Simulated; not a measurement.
# Molecular dynamics of H$_{11}$NSi$_{4}$

Input file:

```yaml
crystal:
  periodic: [false, false, false]
  atoms:
    - { symbol: Si, position_ang: [0.035604, -0.077102, 0.015062] }
    - { symbol: "N", position_ang: [0.159423, -0.409295, 1.81062] }
    - { symbol: H, position_ang: [-0.840411, -0.362933, 2.18706] }
    - { symbol: H, position_ang: [0.571063, 0.477093, 2.244917] }
    - { symbol: Si, position_ang: [2.163597, 0.053878, -0.741603] }
    - { symbol: H, position_ang: [2.88702, -1.194497, -0.553262] }
    - { symbol: H, position_ang: [2.182042, 0.364944, -2.16375] }
    - { symbol: H, position_ang: [2.901483, 1.106322, -0.05751] }
    - { symbol: Si, position_ang: [-1.080343, 1.835369, -0.513286] }
    - { symbol: H, position_ang: [-2.454926, 1.806041, -0.031439] }
    - { symbol: H, position_ang: [-0.444369, 3.00633, 0.07586] }
    - { symbol: H, position_ang: [-1.128467, 2.044808, -1.954394] }
    - { symbol: Si, position_ang: [-1.043346, -1.856732, -0.871863] }
    - { symbol: H, position_ang: [-2.354293, -2.036609, -0.263811] }
    - { symbol: H, position_ang: [-1.24969, -1.665358, -2.300471] }
    - { symbol: H, position_ang: [-0.294989, -3.092159, -0.694631] }
basis:
  gaussian: { orbitals: STO-3G }
hamiltonian:
  xc: pbe
  dispersion: d4
md:
  timestep: 0.5
  n_steps: 100
  ensemble: nvt_nose_hoover
  temperature: 100.0
  initial_velocities: maxwell_boltzmann
  seed: 94694
  nose_hoover: { tau: 300.0, chain_length: 1 }
```

Run as:

```bash
$ dft run input.yaml --threads 1 --pin off --max-ram 2048MiB --backend cpu --events-out ev --progress --plain --runs-dir out
```

It starts from a relaxed structure.

Output, in part (one step line in 2, the closing report, with atoms numbered from 0):

```
md step     0: t =     0.00 fs  T =   100.0 K  F+E_penalty+E_count = -32776.14638002 eV  E_kin = 0.180964 eV  conserved = -32775.96541602 eV  (23 SCF iters)
md step     2: t =     1.00 fs  T =    94.9 K  F+E_penalty+E_count = -32776.13712392 eV  E_kin = 0.171816 eV  conserved = -32775.96530799 eV  (20 SCF iters)
md step     4: t =     2.00 fs  T =    83.2 K  F+E_penalty+E_count = -32776.11560773 eV  E_kin = 0.150505 eV  conserved = -32775.96510290 eV  (20 SCF iters)
md step     6: t =     3.00 fs  T =    71.3 K  F+E_penalty+E_count = -32776.09398187 eV  E_kin = 0.129012 eV  conserved = -32775.96497125 eV  (20 SCF iters)
md step     8: t =     4.00 fs  T =    63.7 K  F+E_penalty+E_count = -32776.08026726 eV  E_kin = 0.115276 eV  conserved = -32775.96499335 eV  (20 SCF iters)
md step    10: t =     5.00 fs  T =    59.8 K  F+E_penalty+E_count = -32776.07338926 eV  E_kin = 0.108281 eV  conserved = -32775.96511237 eV  (20 SCF iters)
md step    12: t =     6.00 fs  T =    55.9 K  F+E_penalty+E_count = -32776.06639894 eV  E_kin = 0.101200 eV  conserved = -32775.96520675 eV  (19 SCF iters)
md step    14: t =     7.00 fs  T =    49.0 K  F+E_penalty+E_count = -32776.05384797 eV  E_kin = 0.088675 eV  conserved = -32775.96518408 eV  (19 SCF iters)
md step    16: t =     8.00 fs  T =    39.9 K  F+E_penalty+E_count = -32776.03728206 eV  E_kin = 0.072245 eV  conserved = -32775.96505193 eV  (19 SCF iters)
md step    18: t =     9.00 fs  T =    33.0 K  F+E_penalty+E_count = -32776.02467610 eV  E_kin = 0.059774 eV  conserved = -32775.96492120 eV  (19 SCF iters)
md step    20: t =    10.00 fs  T =    32.5 K  F+E_penalty+E_count = -32776.02375913 eV  E_kin = 0.058866 eV  conserved = -32775.96491688 eV  (19 SCF iters)
md step    22: t =    11.00 fs  T =    38.5 K  F+E_penalty+E_count = -32776.03473969 eV  E_kin = 0.069718 eV  conserved = -32775.96505139 eV  (19 SCF iters)
md step    24: t =    12.00 fs  T =    46.7 K  F+E_penalty+E_count = -32776.04961365 eV  E_kin = 0.084442 eV  conserved = -32775.96520911 eV  (19 SCF iters)
md step    26: t =    13.00 fs  T =    51.8 K  F+E_penalty+E_count = -32776.05887272 eV  E_kin = 0.093658 eV  conserved = -32775.96526324 eV  (19 SCF iters)
md step    28: t =    14.00 fs  T =    51.9 K  F+E_penalty+E_count = -32776.05912129 eV  E_kin = 0.093999 eV  conserved = -32775.96518236 eV  (19 SCF iters)
md step    30: t =    15.00 fs  T =    49.8 K  F+E_penalty+E_count = -32776.05503208 eV  E_kin = 0.090055 eV  conserved = -32775.96505069 eV  (19 SCF iters)
md step    32: t =    16.00 fs  T =    49.4 K  F+E_penalty+E_count = -32776.05435490 eV  E_kin = 0.089447 eV  conserved = -32775.96499493 eV  (19 SCF iters)
md step    34: t =    17.00 fs  T =    52.7 K  F+E_penalty+E_count = -32776.06037118 eV  E_kin = 0.095399 eV  conserved = -32775.96507424 eV  (19 SCF iters)
md step    36: t =    18.00 fs  T =    57.0 K  F+E_penalty+E_count = -32776.06834324 eV  E_kin = 0.103235 eV  conserved = -32775.96522712 eV  (19 SCF iters)
md step    38: t =    19.00 fs  T =    57.5 K  F+E_penalty+E_count = -32776.06924452 eV  E_kin = 0.104067 eV  conserved = -32775.96531500 eV  (19 SCF iters)
md step    40: t =    20.00 fs  T =    51.4 K  F+E_penalty+E_count = -32776.05807571 eV  E_kin = 0.092997 eV  conserved = -32775.96523536 eV  (19 SCF iters)
md step    42: t =    21.00 fs  T =    41.4 K  F+E_penalty+E_count = -32776.03984664 eV  E_kin = 0.074993 eV  conserved = -32775.96502756 eV  (19 SCF iters)
md step    44: t =    22.00 fs  T =    34.4 K  F+E_penalty+E_count = -32776.02699138 eV  E_kin = 0.062313 eV  conserved = -32775.96486696 eV  (19 SCF iters)
md step    46: t =    23.00 fs  T =    35.6 K  F+E_penalty+E_count = -32776.02904335 eV  E_kin = 0.064348 eV  conserved = -32775.96489853 eV  (18 SCF iters)
md step    48: t =    24.00 fs  T =    43.8 K  F+E_penalty+E_count = -32776.04419474 eV  E_kin = 0.079333 eV  conserved = -32775.96508194 eV  (19 SCF iters)
md step    50: t =    25.00 fs  T =    53.4 K  F+E_penalty+E_count = -32776.06162951 eV  E_kin = 0.096633 eV  conserved = -32775.96523982 eV  (18 SCF iters)
md step    52: t =    26.00 fs  T =    59.0 K  F+E_penalty+E_count = -32776.07181606 eV  E_kin = 0.106838 eV  conserved = -32775.96524835 eV  (19 SCF iters)
md step    54: t =    27.00 fs  T =    60.3 K  F+E_penalty+E_count = -32776.07391097 eV  E_kin = 0.109071 eV  conserved = -32775.96513961 eV  (19 SCF iters)
md step    56: t =    28.00 fs  T =    60.5 K  F+E_penalty+E_count = -32776.07413800 eV  E_kin = 0.109430 eV  conserved = -32775.96503877 eV  (19 SCF iters)
md step    58: t =    29.00 fs  T =    62.9 K  F+E_penalty+E_count = -32776.07842659 eV  E_kin = 0.113748 eV  conserved = -32775.96504237 eV  (19 SCF iters)
md step    60: t =    30.00 fs  T =    67.3 K  F+E_penalty+E_count = -32776.08656977 eV  E_kin = 0.121821 eV  conserved = -32775.96514776 eV  (19 SCF iters)
md step    62: t =    31.00 fs  T =    70.4 K  F+E_penalty+E_count = -32776.09226622 eV  E_kin = 0.127433 eV  conserved = -32775.96527079 eV  (19 SCF iters)
md step    64: t =    32.00 fs  T =    68.2 K  F+E_penalty+E_count = -32776.08820891 eV  E_kin = 0.123379 eV  conserved = -32775.96530821 eV  (18 SCF iters)
md step    66: t =    33.00 fs  T =    59.5 K  F+E_penalty+E_count = -32776.07234278 eV  E_kin = 0.107648 eV  conserved = -32775.96521049 eV  (20 SCF iters)
md step    68: t =    34.00 fs  T =    47.6 K  F+E_penalty+E_count = -32776.05071634 eV  E_kin = 0.086226 eV  conserved = -32775.96503781 eV  (20 SCF iters)
md step    70: t =    35.00 fs  T =    38.3 K  F+E_penalty+E_count = -32776.03366041 eV  E_kin = 0.069300 eV  conserved = -32775.96493428 eV  (20 SCF iters)
md step    72: t =    36.00 fs  T =    34.8 K  F+E_penalty+E_count = -32776.02731036 eV  E_kin = 0.062919 eV  conserved = -32775.96498920 eV  (20 SCF iters)
md step    74: t =    37.00 fs  T =    35.4 K  F+E_penalty+E_count = -32776.02851787 eV  E_kin = 0.064006 eV  conserved = -32775.96513254 eV  (24 SCF iters)
md step    76: t =    38.00 fs  T =    35.5 K  F+E_penalty+E_count = -32776.02889547 eV  E_kin = 0.064331 eV  conserved = -32775.96520993 eV  (19 SCF iters)
md step    78: t =    39.00 fs  T =    32.8 K  F+E_penalty+E_count = -32776.02380306 eV  E_kin = 0.059331 eV  conserved = -32775.96514310 eV  (17 SCF iters)
md step    80: t =    40.00 fs  T =    29.2 K  F+E_penalty+E_count = -32776.01707959 eV  E_kin = 0.052779 eV  conserved = -32775.96499473 eV  (17 SCF iters)
md step    82: t =    41.00 fs  T =    29.4 K  F+E_penalty+E_count = -32776.01744741 eV  E_kin = 0.053263 eV  conserved = -32775.96490083 eV  (17 SCF iters)
md step    84: t =    42.00 fs  T =    36.6 K  F+E_penalty+E_count = -32776.03043667 eV  E_kin = 0.066228 eV  conserved = -32775.96495150 eV  (19 SCF iters)
md step    86: t =    43.00 fs  T =    49.0 K  F+E_penalty+E_count = -32776.05294073 eV  E_kin = 0.088598 eV  conserved = -32775.96512128 eV  (19 SCF iters)
md step    88: t =    44.00 fs  T =    60.9 K  F+E_penalty+E_count = -32776.07470170 eV  E_kin = 0.110235 eV  conserved = -32775.96529214 eV  (19 SCF iters)
md step    90: t =    45.00 fs  T =    66.9 K  F+E_penalty+E_count = -32776.08547773 eV  E_kin = 0.121020 eV  conserved = -32775.96533888 eV  (19 SCF iters)
md step    92: t =    46.00 fs  T =    65.3 K  F+E_penalty+E_count = -32776.08252508 eV  E_kin = 0.118235 eV  conserved = -32775.96523053 eV  (19 SCF iters)
md step    94: t =    47.00 fs  T =    59.8 K  F+E_penalty+E_count = -32776.07232430 eV  E_kin = 0.108251 eV  conserved = -32775.96506995 eV  (19 SCF iters)
md step    96: t =    48.00 fs  T =    55.5 K  F+E_penalty+E_count = -32776.06436342 eV  E_kin = 0.100401 eV  conserved = -32775.96501086 eV  (19 SCF iters)
md step    98: t =    49.00 fs  T =    54.3 K  F+E_penalty+E_count = -32776.06218756 eV  E_kin = 0.098189 eV  conserved = -32775.96509832 eV  (19 SCF iters)
md step   100: t =    50.00 fs  T =    53.5 K  F+E_penalty+E_count = -32776.06082245 eV  E_kin = 0.096756 eV  conserved = -32775.96521741 eV  (24 SCF iters)
Total energy: -32776.06085101 eV, -1204.4980198625 hartree
Atom 0 at     0.034040    -0.053891     0.024219 Å, force    -0.169179    -0.228464     0.232973 eV/Å
Atom 1 at     0.111143    -0.462647     1.826645 Å, force     0.117629    -0.093349    -0.691518 eV/Å
Atom 2 at    -0.904832    -0.642174     2.108485 Å, force     0.043387     0.225029     0.124360 eV/Å
Atom 3 at     0.331960     0.450332     2.328571 Å, force    -0.130849     0.119166     0.167067 eV/Å
Atom 4 at     2.153836     0.033826    -0.771954 Å, force    -0.015600     0.221407     0.073674 eV/Å
Atom 5 at     2.991006    -1.098255    -0.423836 Å, force    -0.022611    -0.113450     0.160263 eV/Å
Atom 6 at     2.105588     0.057141    -2.222424 Å, force    -0.001160     0.111141    -0.121492 eV/Å
Atom 7 at     2.828137     1.247885    -0.321029 Å, force    -0.003591    -0.083127    -0.077517 eV/Å
Atom 8 at    -1.072362     1.892766    -0.511163 Å, force    -0.168845    -0.163412     0.349548 eV/Å
Atom 9 at    -2.430279     1.863238     0.029594 Å, force     0.001951    -0.166242    -0.278273 eV/Å
Atom 10 at    -0.536277     3.096639     0.113411 Å, force     0.310880    -0.105490    -0.136819 eV/Å
Atom 11 at    -1.122156     2.095766    -1.958979 Å, force    -0.052511     0.011879     0.164171 eV/Å
Atom 12 at    -1.007911    -1.878689    -0.859122 Å, force     0.254597     0.218397     0.169477 eV/Å
Atom 13 at    -2.324822    -2.091367    -0.292768 Å, force    -0.147301     0.006393     0.095163 eV/Å
Atom 14 at    -1.163008    -1.782165    -2.289502 Å, force    -0.075160     0.132400    -0.340658 eV/Å
Atom 15 at    -0.224100    -3.077144    -0.629239 Å, force     0.058362    -0.092279     0.109578 eV/Å
Dipole moment:    -0.177752     0.224062     0.019256 e Å
```

All steps were run. The conserved energy stayed within 0.036 meV per atom of its start (net change 0.012 meV per atom), so the integration is sound. The mean temperature of the second half is 48 % below the set value. A run of 0.05 ps of so small a system gives no equilibrium averages. Limits of this set-up: minimal basis.

The same pairs are bonded in the first frame and the last. Pairs count as bonded within 1.25 times the sum of covalent radii (0.12 Å more for H–H).

Last frame:

```xyz
16
Properties=species:S:1:pos:R:3
Si 0.034 -0.054 0.024
N 0.111 -0.463 1.827
H -0.905 -0.642 2.108
H 0.332 0.450 2.329
Si 2.154 0.034 -0.772
H 2.991 -1.098 -0.424
H 2.106 0.057 -2.222
H 2.828 1.248 -0.321
Si -1.072 1.893 -0.511
H -2.430 1.863 0.030
H -0.536 3.097 0.113
H -1.122 2.096 -1.959
Si -1.008 -1.879 -0.859
H -2.325 -2.091 -0.293
H -1.163 -1.782 -2.289
H -0.224 -3.077 -0.629
```

Time of the run: 6.5 min on 1 thread of Arm Neoverse V1, on a shared host, peak memory 0.11 GiB.
